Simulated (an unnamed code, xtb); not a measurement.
One start, two levels: C5H10, drawn as C=CCCC.

```xyz
15

C      0.1349    -0.8823     0.0374
C     -0.4548     0.4939     0.3674
C     -0.6599     1.3115    -0.8782
C      0.3685     1.8196    -1.5637
C      0.3014    -1.7261     1.2978
H     -0.5375    -1.4176    -0.6683
H      1.1289    -0.7630    -0.4459
H     -1.4388     0.3599     0.8671
H      0.2146     1.0424     1.0660
H     -1.6724     1.5206    -1.2111
H      1.3923     1.6474    -1.2456
H      0.1871     2.4177    -2.4507
H      0.7311    -2.7142     1.0296
H     -0.6828    -1.8880     1.7870
H      0.9876    -1.2221     2.0114
```
Charge 0, spin multiplicity 1.

With GFN2-xTB (xtb 6.7.1) the first stationary point (minimum) lies 3.17 kcal/mol below the start; the intended bonds are there; point group C1.

### Question
What does PBE0-D3(BJ)/def2-TZVP, restricted as run in the unnamed code give from the same start?

### Answer
The same connectivity: the first stationary point (minimum) lies 3.75 kcal/mol below the start; the intended bonds are there; point group C1.
Distances (Å): C1–C2 1.526, C1–C5 1.518, C1–H6 1.096, C1–H7 1.095, C2–C3 1.491, C2–H8 1.098, C2–H9 1.095, C3–C4 1.326, C3–H10 1.089, C4–H11 1.086, C4–H12 1.084, C5–H13 1.092, C5–H14 1.094, C5–H15 1.094; angles (°): C2–C1–C5 112.6, C2–C1–H6 109.1, C2–C1–H7 108.9, C5–C1–H6 109.8, C5–C1–H7 110.1, H6–C1–H7 106.1, C1–C2–C3 112.9, C1–C2–H8 108.5, C1–C2–H9 109.8, C3–C2–H8 109.3, C3–C2–H9 109.7, H8–C2–H9 106.6, C2–C3–C4 125.2, C2–C3–H10 115.9 (the first ones only). PBE0-D3(BJ): Another start of this set ends 3.17 kcal/mol lower at this level (C=C(C)CC; C1). Bonds are judged by distance (1.2 times the sum of covalent radii, 1.32 for bridging hydrogen, 1.5 where pieces are held stiffly; atoms across a flat four-ring of two O, N, S or halogen bridges, and doubly bridged s-block atoms, are not joined).
